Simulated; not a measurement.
Final energies of OsH4 in kcal/mol relative to the state "singlet", each level at its own relaxed geometry (unnamed code in def2-TZVP with def2 ECPs; no orbitals frozen; open shells unrestricted; singlets unrestricted at PBE, unrestricted at r2SCAN, unrestricted at B3LYP (VWN5), unrestricted at PBE0, unrestricted at CCSD(T)). Saddle points were followed down their imaginary modes. A star marks a level that ends at another structure (bonds, symmetry or shape) than CCSD(T). A few starts can't show that the lowest structure is among them.

The multiplicity alone is fixed; the levels may sit in different spatial states of the open shells.

CCSD(T) started from a stationary point reached with PBE0/def2-TZVP with def2 ECPs, and so inherits that basin.

The structure taken as zero, at CCSD(T)/def2-TZVP with def2 ECPs:

```xyz
5

Os     0.0362     0.0364    -0.7141
H      1.2776    -0.0094     0.2438
H     -0.0121     1.2775     0.2440
H     -1.2957    -0.0088     0.1132
H     -0.0060    -1.2957     0.1130
```
Charge 0, spin multiplicity 1.

```json
[
 {"state": "triplet", "ends at CCSD(T) as": "bonds of the start, four-coordinate with largest angles of 143° and 124° (Cs)", "PBE": "23.0", "r2SCAN": "19.1", "B3LYP (VWN5)": "20.3", "PBE0": "19.5", "CCSD(T)": "…"},
 {"state": "singlet", "ends at CCSD(T) as": "bonds of the start, four-coordinate with largest angles of 110° and 110° (C4v)", "PBE": "0.0", "r2SCAN": "0.0", "B3LYP (VWN5)": "0.0", "PBE0": "0.0", "CCSD(T)": "0.0"},
 {"state": "quintet", "ends at CCSD(T) as": "bonds of the start, four-coordinate with largest angles of 143° and 139° (Cs)", "PBE": "49.1", "r2SCAN": "40.1*", "B3LYP (VWN5)": "44.4", "PBE0": "42.2", "CCSD(T)": "…"}
]
```

Task: Estimate the withheld CCSD(T) energies.

Result: 
- triplet, CCSD(T): 19.9
- quintet, CCSD(T): 38.5

* quintet, r2SCAN: same bonds, four-coordinate with largest angles of 140° and 140° (Cs); against CCSD(T): sorted bond angles differing by up to 33°.

Frozen orbitals beyond the core potentials: 0. Spin–orbit coupling is left out, which matters for heavy atoms.
